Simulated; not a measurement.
`BC(=O)CO` + `N=CF` → `N=C(F)CO` + `BC=O`  (formal exchange of groups at a C–C bond)

Gas-phase electronic energies from the program, PBE0-D4/def2-TZVP geometries. CCSD(T)/CBS adds triple-zeta CCSD(T) − MP2 to the extrapolated MP2 energy (def2 sets, frozen cores). This one scheme is used for every species. Functionals use def2-TZVPP. B3LYP here is the variant with VWN-RPA as its local correlation; programs differ in this. HSE06 is defined as in plane-wave codes. Each species was taken in one conformer, which may not be the lowest. Close contacts that the SMILES don't draw, and that count in the energies: O···B 1.73 Å in `BC(=O)CO`.

```json
{"level": "LDA (SPW92)", "ΔE (kcal/mol)": "9.7", "difference from CCSD(T)/CBS": "3.3"}
{"level": "BLYP-D4", "ΔE (kcal/mol)": "5.2", "difference from CCSD(T)/CBS": "-1.2"}
{"level": "PBE0-D4", "ΔE (kcal/mol)": "7.9", "difference from CCSD(T)/CBS": "1.5"}
{"level": "B3LYP-D4", "ΔE (kcal/mol)": "5.9", "difference from CCSD(T)/CBS": "-0.5"}
{"level": "r2SCANh-D4", "ΔE (kcal/mol)": "6.7", "difference from CCSD(T)/CBS": "0.3"}
{"level": "HSE06-D4", "ΔE (kcal/mol)": "7.9", "difference from CCSD(T)/CBS": "1.5"}
{"level": "ωB97M-V", "ΔE (kcal/mol)": "7.5", "difference from CCSD(T)/CBS": "1.1"}
{"level": "B2PLYP", "ΔE (kcal/mol)": "5.7", "difference from CCSD(T)/CBS": "-0.7"}
{"level": "PBE-QIDH", "ΔE (kcal/mol)": "7.6", "difference from CCSD(T)/CBS": "1.2"}
{"level": "BLYP", "ΔE (kcal/mol)": "4.5", "difference from CCSD(T)/CBS": "-1.9"}
{"level": "r2SCANh", "ΔE (kcal/mol)": "6.7", "difference from CCSD(T)/CBS": "0.3"}
{"level": "r2SCAN0", "ΔE (kcal/mol)": "7.1", "difference from CCSD(T)/CBS": "0.7"}
{"level": "MP2/def2-TZVPP", "ΔE (kcal/mol)": "7.1", "difference from CCSD(T)/CBS": "0.7"}
{"level": "HF/def2-QZVPP", "ΔE (kcal/mol)": "3.5", "difference from CCSD(T)/CBS": "-2.9"}
{"level": "MP2/def2-QZVPP", "ΔE (kcal/mol)": "6.8", "difference from CCSD(T)/CBS": "0.4"}
{"level": "MP2/CBS(def2)", "ΔE (kcal/mol)": "6.7", "difference from CCSD(T)/CBS": "0.3"}
{"level": "CCSD(T)/CBS", "ΔE (kcal/mol)": "6.4", "difference from CCSD(T)/CBS": "0"}
```

Largest T1 diagnostic among the species: 0.021, so the coupled-cluster value is less sure than usual.

From BLYP to BHLYP (50 % exact exchange), in def2-TZVPP and without D4, ΔE moves by +1.3 kcal/mol. At CCSD(T), def2-SVP lies +0.9 kcal/mol from the extrapolated value and def2-TZVPP +0.4 kcal/mol.

CCSD(T)/CBS has its own doubt, a few kJ/mol and more with outer-core shells, so smaller differences from it don't rank the levels.

Wall-clock times of runs on species here (5 to 10 atoms): BLYP-D4/def2-TZVPP single point (4 runs), 0.65 to 3.4 s each; B3LYP-D4/def2-TZVPP single point (4 runs), 0.95 to 7 s each; r2SCANh-D4/def2-TZVPP single point (4 runs), 1.4 to 7.5 s each; MP2/def2-QZVPP single point (3 runs), 5.5 to 35 s each; CCSD(T)/def2-TZVPP single point (4 runs), 5.5 s to 3.3 min each; CCSD(T)/def2-QZVPP single point, 5.7 min. They ran on 2 threads of Arm Neoverse V1 or Arm Neoverse V2. The hosts were shared, and the program was a development build.
